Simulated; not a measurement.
Q: All-electron atom: Lr V in [Rn] 5f12.75 7p0.25 (fractional occupations, a model configuration). Method: scalar-relativistic Kohn-Sham, PBEsol, spin-unpolarised, spherical densities, point nucleus; computed with a radial shooting solver on a logarithmic mesh with Libxc functionals. Some entries of the table are withheld. Estimate them.

| orbital | occ. | eigenvalue (hartree) | r(max) (bohr) |
|---|---|---|---|
| 1s | 2 | -5672.258 | 0.006454 |
| 2s | 2 | -1111.247 | 0.04003 |
| 2p | 6 | -877.2575 | 0.03567 |
| 3s | 2 | -291.5263 | 0.1145 |
| 3p | 6 | -228.2901 | 0.1206 |
| 3d | 10 | -183.5465 | 0.09922 |
| 4s | 2 | -80.21941 | 0.2539 |
| 4p | 6 | (1) | 0.2778 |
| 4d | 10 | -42.65958 | 0.2802 |
| 4f | 14 | -25.75059 | 0.2384 |
| 5s | 2 | -20.12008 | 0.5131 |
| 5p | 6 | -13.47816 | 0.5786 |
| 5d | 10 | (2) | 0.6424 |
| 6s | 2 | -4.25894 | 1.061 |
| 6p | 6 | -2.65973 | 1.290 |
| 5f | 12.75 | -2.11422 | 0.7569 |
| 6d | 0 | -1.36049 | 1.733 |
| 7s | 0 | -1.33844 | 2.404 |
| 7p | 0.25 | -0.97582 | 3.050 |

A: 
(1) 4p eigenvalue (hartree): -59.70941
(2) 5d eigenvalue (hartree): -7.53947

Cost: the calculation behind this took 0.16 s of wall time on one thread (processor not recorded).
